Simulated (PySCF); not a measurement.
Job file and geometry (Å, from PBE0-D3(BJ)/def2-SVP) of an NMR shielding run on SMILES [O]=[Nb+]1234([Cl])([Cl])<-[cH]5[cH]->1[cH]->2[cH-]->3[cH]->45, C5H5Cl2NbO, GIAO PBE0/pcSseg-1 Nb:def2-TZVP NMR shielding, core potentials past Kr, else non-relativistic, gas phase (PySCF); density fitting, a coarse starting grid and PySCF grid level 2 are the driver's defaults:

```
$ OMP_NUM_THREADS=1 python probes_run.py task.json out

{"job": {"kind": "nmr", "xc": "PBE0", "basis": {"default": "pcSseg-1", "Nb": "def2-TZVP"}}, "charge": 0, "multiplicity": 1}
Nb     0.195454    -0.010229    -1.329781
C     -1.241969    -0.097433     0.776424
C     -0.509196     1.108095     0.781575
C      0.877013     0.786297     0.831260
C      0.994878    -0.623362     0.852021
C     -0.315788    -1.168475     0.796661
H     -2.324028    -0.190920     0.693131
H     -0.927551     2.111801     0.728366
H      1.704065     1.495403     0.832916
H      1.926286    -1.187674     0.866904
H     -0.564614    -2.228201     0.767687
O      1.783221    -0.012619    -1.911426
Cl    -0.807382     1.826943    -2.329187
Cl    -0.809828    -1.853437    -2.313332
```

Question: Write the output of this run.

Answer: 
```
coarse grid: 64248 points
cycle   1  E = -1240.8656039270  dE = -7.597e-02  |g| = 4.583e+00  |ddm| = 6.000e+00
cycle   2  E = -1194.4223687400  dE =  4.644e+01  |g| = 8.453e+00  |ddm| = 4.076e+01
cycle   3  E = -1242.2566600908  dE = -4.783e+01  |g| = 3.514e+00  |ddm| = 4.069e+01
cycle   4  E = -1244.2146258656  dE = -1.958e+00  |g| = 2.787e+00  |ddm| = 3.648e+00
cycle   5  E = -1245.3286726105  dE = -1.114e+00  |g| = 1.286e+00  |ddm| = 2.241e+00
cycle   6  E = -1245.4832364355  dE = -1.546e-01  |g| = 9.506e-01  |ddm| = 1.262e+00
cycle   7  E = -1245.6759266391  dE = -1.927e-01  |g| = 1.197e-01  |ddm| = 6.929e-01
cycle   8  E = -1245.6785644114  dE = -2.638e-03  |g| = 4.422e-02  |ddm| = 1.200e-01
cycle   9  E = -1245.6789507589  dE = -3.863e-04  |g| = 1.045e-02  |ddm| = 3.823e-02
cycle  10  E = -1245.6789707922  dE = -2.003e-05  |g| = 4.681e-03  |ddm| = 1.062e-02
cycle  11  E = -1245.6789753510  dE = -4.559e-06  |g| = 2.094e-03  |ddm| = 6.188e-03
final grid: 132008 points
cycle  12  E = -1245.6788969871  dE =  3.202e-06  |g| = 4.271e-03  |ddm| = 6.930e-03
cycle  13  E = -1245.6788786448  dE =  1.834e-05  |g| = 1.000e-02  |ddm| = 1.167e-02
cycle  14  E = -1245.6789005961  dE = -2.195e-05  |g| = 2.124e-03  |ddm| = 7.583e-03
cycle  15  E = -1245.6789015008  dE = -9.047e-07  |g| = 2.147e-04  |ddm| = 1.379e-03
cycle  16  E = -1245.6789015115  dE = -1.073e-08  |g| = 4.520e-05  |ddm| = 2.046e-04
cycle  17  E = -1245.6789015121  dE = -5.293e-10  |g| = 7.294e-06  |ddm| = 5.051e-05
converged SCF energy = -1245.6789015121

GIAO shielding tensors (ppm)
atom      isotropic    diamagn.    paramagn.     s11        s22        s33       span
  0 Nb         nan         nan         nan        nan        nan        nan        nan
  1 C       66.927     251.317    -184.390     -1.216     39.767    162.229    163.445
  2 C       56.979     250.954    -193.975    -11.912     23.929    158.921    170.833
  3 C       73.195     252.006    -178.811      8.979     54.886    155.721    146.742
  4 C       71.824     251.926    -180.101      4.660     54.523    156.290    151.630
  5 C       59.828     251.176    -191.347     -6.829     28.423    157.891    164.720
  6 H       25.093      30.838      -5.745     22.591     25.212     27.475      4.884
  7 H       24.362      31.145      -6.783     23.192     23.946     25.948      2.756
  8 H       24.960      31.119      -6.158     21.562     24.890     28.430      6.868
  9 H       24.891      31.120      -6.229     21.411     24.894     28.368      6.957
 10 H       24.437      31.179      -6.742     22.903     24.204     26.205      3.302
 11 O     -679.167     397.285   -1076.451  -1206.181   -909.846     78.527   1284.708
 12 Cl     570.723    1148.716    -577.992     61.748    707.381    943.041    881.294
 13 Cl     564.075    1148.711    -584.636     61.924    696.840    933.461    871.537
```

Question: Turn these shieldings into chemical shifts. References, each an isolated molecule treated in the same way: TMS for ¹³C (184.41 ppm), ¹H (31.27 ppm); ¹⁷O (334.56 ppm) against H2O; ³⁵Cl (943.27 ppm) vs HCl.

Answer: Averaging equivalent atoms: C 1/2/3/4/5: 118.7; H 6/7/8/9/10: 6.52; O 11: 1013.7; Cl 12/13: 376 ppm. No reference was computed at this level for Nb. Unscaled 17O shifts of doubly bonded oxygen tend to come out too high, by tens of ppm or more. Experimental scales use liquid or dissolved standards, which lie at an offset from isolated H2O (liquid H2O: subtract about 36 ppm).

Nb is described by an effective core potential, so it has no shielding of its own here; spin–orbit effects on the atoms bonded to it, which can be large, are absent, and the values of these neighbours are rough. The averaged C atoms aren't alike in the static structure (σ from 57 to 73 ppm); the average presumes fast exchange among these sites.

Size and cost of the density-fitted run: 215 basis functions, 89 s wall time on 1 thread of an Arm Neoverse N1, shared host; peak memory 1.2 GiB.
